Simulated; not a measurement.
The numbers below are computed, except where a source is named.
Dynamic dipole polarisability and lines of the rutherfordium ion Rf3+, [Rn] 5f14 7s1. Level of theory: scalar-relativistic Kohn-Sham, exchange-only LDA, spin-polarised, spherical densities, finite nucleus; open shells are filled with parallel spins first (spin-orbit coupling, left out, can overturn this in heavy ions); Fermi nuclear charge, rms radius of each element as measured or else 0.836 A^(1/3) + 0.57 fm (a radial shooting solver on a logarithmic mesh with Libxc functionals). Time-dependent linear response with the Hartree and adiabatic exchange-only LDA kernel, continuum included through the Sternheimer equations, no spin-orbit coupling, so fine structure and intercombination lines are absent. Lines are the poles of the dipole polarisability below minus the highest occupied eigenvalue, found on a grid refined at the orbital gaps; the lowest seven at most are given, and weak or close lines can be missed. The first line takes the name of the lowest orbital gap if no other gap lies below it; otherwise a line is named after a gap within 0.6 % of it, if that gap stands alone.

photon energy (eV)  alpha (bohr^3)
0                            15.62
1.375                        15.90
3.209                        17.35
5.042                        21.15
6.876                        33.55
8.709                         3059
10.543                      -18.27
12.377                      -5.176
14.210                     -0.6430
16.044                       2.048
17.877                       1.018

Lines (eV, oscillator strength): 8.725 (142.1 nm, 7s-7p), f = 1.11; 17.806 (69.63 nm, unassigned), f = 0.0118; 20.341 (60.95 nm, unassigned), f = 0.381. Higher lines, where found, are left out when the end of the mesh affects them. Those listed give 74 % of the static polarisability (sum of f/w^2). Orbital energy gaps for comparison: 7s-7p 8.704 eV; 5f-6d 18.071 eV; 7s-8p 18.675 eV; 5f-6d down 19.116 eV; 7s-9p 22.352 eV. At laser wavelengths: 1550 nm 15.71, 1064 nm 15.82, 780 nm 16.00, 532 nm 16.47, 355 nm 17.73, 266 nm 20.03, 193 nm 28.60 bohr^3.

The run behind this took 15 s (wall time) on one thread (processor not recorded).
